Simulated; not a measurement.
Relaxations of different proposals for one formula. [CH7Si2]+. Multiplicity 1 throughout.

Each start was first relaxed at a cheaper level, as named. Atoms are numbered as in the pre-relaxed start A:

```xyz
10

Si     1.6454     0.3951    -0.1687
C      0.2111    -0.6085    -0.4966
Si    -1.3953     0.0781     0.4406
H      2.4989     0.1503     1.0025
H      1.9531     1.5796    -0.9824
H     -0.0665    -0.6012    -1.5540
H      0.3272    -1.6300    -0.1246
H     -2.4483    -0.8725     0.0498
H     -1.6301     1.4482    -0.0504
H     -1.0956     0.0607     1.8839
```
Charge +1, spin multiplicity 1.

Method: frozen-core MP2/def2-TZVP, restricted.

|  | start | first stationary point | final structure | point group; torsions Si1-C2-Si3-H8, H4-Si1-C2-Si3 (°) | ΔE (kcal/mol) |
|---|---|---|---|---|---|
| A | reference geometry (rough xTB geometry); pre-relaxed with B3LYP (VWN5)/def2-TZVP | minimum | same bonds | Cs; -180, 87 | 11.2 |
| B | torsions set: Si1-C2-Si3-H8 = 120 deg, H4-Si1-C2-Si3 = 90 deg; pre-relaxed with B3LYP (VWN5)/def2-TZVP | minimum | formed Si–Si, Si–H (bonds: 2 C–H, 2 C–Si, 6 H–Si, 1 Si–Si) | C2v | 0.0 |
| C | flat 2D drawing taken as the geometry; pre-relaxed with B3LYP (VWN5)/def2-TZVP | saddle of order 3 (C2v; mode on H) | formed Si–Si, Si–H (bonds: 2 C–H, 2 C–Si, 6 H–Si, 1 Si–Si) | C2v | 0.0 |

A symmetric start tends to keep its symmetry and may stop on a saddle point; such points were followed down their imaginary modes. ΔE is the electronic energy of the final structure above the lowest one found. Bonds are judged by distance (1.2 times the sum of covalent radii, 1.32 for bridging hydrogen, 1.5 where pieces are held stiffly; atoms across a flat four-ring of two O, N, S or halogen bridges, and doubly bridged s-block atoms, are not joined). An optimiser finds the nearest stationary point, so a lower structure may exist.
